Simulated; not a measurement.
Results of a calculation; reference values are marked as such.
Rg I, 111 electrons, occupied as [Hg] 5f14 6p4 6d10 7s1 7p2 (a chosen configuration; the ground configuration is not known).

Code: a radial shooting solver on a logarithmic mesh with Libxc functionals. Model: scalar-relativistic Kohn-Sham, TASK exchange with Perdew-Wang LDA correlation, spin-unpolarised, spherical densities, finite nucleus; meta-GGA in the generalised Kohn-Sham scheme; Fermi nuclear charge, rms radius 6.05 fm (estimated from 0.836 A^(1/3) + 0.57 fm).

Energy parts (eV):
| part | energy |
|---|---|
| total | -1245760.99 |
| kinetic | 1635903.88 |
| electron-nucleus | -3307777.10 |
| Hartree | 444187.62 |
| exchange-correlation | -18075.40 |

Orbitals (lengths in bohr, moments of r in powers of bohr; r(90%) holds 90 % of the orbital's charge):
orbital  occ.  eigenvalue (eV)      <r^4>   <1/r>  r(90%)      <r^2>
1s          2        -187718.4  6.602e-08   182.8  0.0190  0.0001453
2s          2        -38102.82  8.090e-06   43.17  0.0663   0.002115
2p          6        -28821.96  9.663e-06   30.98  0.0693   0.002182
3s          2        -10212.56  0.0002880   15.42   0.161    0.01375
3p          6        -7729.140  0.0004225   12.12   0.178    0.01641
3d         10        -6186.746  0.0003407   10.92   0.169    0.01401
4s          2        -2916.393   0.005392   6.746   0.334    0.06150
4p          6        -2110.263   0.008685   5.508   0.376    0.07751
4d         10        -1521.297    0.01059   4.927   0.397    0.08364
4f         14        -969.5833   0.009700   4.565   0.390    0.07585
5s          2        -758.2801    0.07945   3.184   0.651     0.2392
5p          6        -490.5807     0.1445   2.611   0.756     0.3202
5d         10        -276.0882     0.2496   2.228   0.869     0.4123
5f         14         -78.2257     0.6345   1.790    1.10     0.6131
6s          2        -143.3257      1.420   1.448    1.34      1.004
6p          4         -70.3451      3.614   1.117    1.69      1.572
6d         10         -15.1805      17.95  0.7784    2.50      3.227
7s          1         -14.7276      60.60  0.5540    3.42      6.215
7p          2          -2.7988      442.4  0.3467    5.62      15.82

The highest occupied level is 7p at -2.799 eV. The electron density at the nucleus is 3.724e+07 e/bohr^3 (large components only).

The calculation behind this took 0.19 s of wall time on one thread of Arm Neoverse V2. The host was shared, so the time is rough.
